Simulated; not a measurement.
Reactions of C2H9BGe, SMILES `B[CH2][GeH2][CH3]`.

Isolated molecules relaxed with PBE0-D4/def2-TZVP; ΔE leaves out vibrations. CBS: MP2 limit from def2 TZ/QZ plus the TZ coupled-cluster correction, frozen cores. This one scheme is used for every species, atoms too. Open shells (•) are unrestricted, without spin–orbit coupling. Spin–orbit coupling would lower the free atoms: a little for B, C; clearly for Ge. Bonds to Ge are less sure, by a few kJ/mol each and by 10 to 20 or more in all where they break to atoms, as the def2 sets lack core-valence functions. Scalar relativity is left out up to krypton. Each species was taken in one conformer, which may not be the lowest.

Q: Order these by ΔE at CCSD(T)/CBS, lowest first. (Estimate.)
A. `B[CH2][GeH2][CH3]` + H₂ → `[CH3][GeH2][CH3]` + BH₃
B. `B[CH2][GeH2][CH3]` → `[BH2][GeH2][CH3]` + `[CH2]` (triplet)
C. `B[CH2][GeH2][CH3]` → B• + 2 C• + Ge• + 9 H•
D. `B[CH2][GeH2][CH3]` + H₂S → `[CH3][GeH2][CH2]S` + BH₃
E. `B[CH2][GeH2][CH3]` + H–F → `B[CH2][GeH2][F]` + CH₄
F. `B[CH2][GeH2][CH3]` → `BC` + `[CH3][GeH]`
G. `B[CH2][GeH2][CH3]` → `B[CH2][GeH3]` + `[CH2]` (triplet)
H. `B[CH2][GeH2][CH3]` + `OCO` → `BCOCO` + `[CH3][GeH3]`

A: E (-16.7 kcal/mol), A (+2.9 kcal/mol), D (+20.6 kcal/mol), H (+23.6 kcal/mol), F (+41.7 kcal/mol), G (+112.1 kcal/mol), B (+120.8 kcal/mol), C (+1075.9 kcal/mol).

Largest T1 diagnostic: 0.014, for B•.

Wall times of runs on species here (2 to 13 atoms): PBE0-D4/def2-TZVP relaxation (17 runs), 0.15 to 84 s each on 2 to 4 threads; PBE0-D4/def2-TZVP vibrational analysis (12 runs), 0.15 s to 4.2 min each on 2 threads. They ran on various AMD EPYC, Arm Neoverse and Intel Xeon processors (where recorded). Some hosts were shared with other jobs. The program was a development build.
